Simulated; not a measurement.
Q: Neutral seaborgium is in [Rn] 5f14 6d4 7s2. All-electron calculation, scalar-relativistic Kohn-Sham, LDA (Slater exchange, Perdew-Wang correlation), spin-polarised, spherical densities, finite nucleus; Fermi nuclear charge, rms radius of each element as measured or else 0.836 A^(1/3) + 0.57 fm. Program: a radial shooting solver on a logarithmic mesh with Libxc functionals. Open shells are filled with parallel spins first. One electron is removed from 6p, 6d, 7s, 5f in turn, with full relaxation. Which removal costs least, and what does each cost?

A: 6d 8.506 eV; 7s 9.088 eV; 5f 36.529 eV; 6p 44.641 eV. The 6d electron leaves first.

Time and hardware: 5 timed runs behind this needed 0.45 to 6 s of wall time each (median 0.45 s), on one thread (processor not recorded).
